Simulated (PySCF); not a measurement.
Isomers of C3H7N. All species are isolated molecules in the gas phase. One relaxed conformer stands for each flexible species; it need not be the lowest. Strings in code marks are SMILES.

The numbers are results of B3LYP-D3(BJ)/def2-TZVP // PBE0-D4/def2-TZVP in PySCF, not measurements. All candidates: neutral, multiplicity 1. B3LYP has the VWN-RPA correlation part, as in Gaussian. Excitations are Tamm–Dancoff values on a coarser integration grid. The basis has no diffuse functions, so Rydberg states are missing or too high.

* **S1 excitation (TDA)**: 5.53 eV
* **T1 excitation (TDA)**: 3.98 eV
* **HOMO**: -5.55 eV

### Question
Say which member has these values.
A. `C/C=C\N`
B. `C/C=N\C`
C. `C=NCC` (C–N–C–C torsion 122°)
D. `C=CNC` (C–C–N–C torsion 152°)

### Answer
D, `C=CNC` (C–C–N–C torsion 152°). The others give `C/C=C\N`: 5.18 eV, 4.13 eV, -5.53 eV; `C/C=N\C`: 4.95 eV, 4.12 eV, -6.68 eV; `C=NCC` (C–N–C–C torsion 122°): 5.00 eV, 4.14 eV, -7.10 eV
